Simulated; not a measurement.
Basis-set extrapolation for `CO[Si@H](O)C[Si@@H](Cl)OC` (PBE0-D4/def2-TZVP geometry, frozen core). Multiplicity 1, RHF reference.

```
                       def2-TZVPP    def2-QZVPP
                 HF  -1382.365534  -1382.413634
    MP2 correlation     -1.658950     -1.789246
CCSD(T) correlation     -1.799435       not run
```

Energies in hartree. Use E(X) = E(∞) + A·exp(−7.88·√X) for Hartree–Fock and E(X) = E(∞) + B·X^(−2.97) for correlation, with X = 3 and 4, and add CCSD(T) minus MP2 of the smaller set to the MP2 limit.

Task: What is the CCSD(T) energy at the basis-set limit?

Result: HF limit: -1382.413634 + (-0.048100) × 0.13774 = -1382.42026. MP2 limit: -1.789246 + (-0.130296) × 0.74074 = -1.88576. Higher-order term: -1.799435 − (-1.658950) = -0.14048. Total: -1384.44650 hartree, 739.2 kJ/mol below CCSD(T)/def2-TZVPP.

Wall-clock times of runs on this molecule (20 atoms): PBE0-D4/def2-TZVPP single point, 2.1 s; PBE0-D4/def2-TZVP relaxation, 34 s. They ran on one NVIDIA H100 GPU, with 4 threads (processor not recorded). Some GPUs were shared, so the times are rough. The program was a development build.
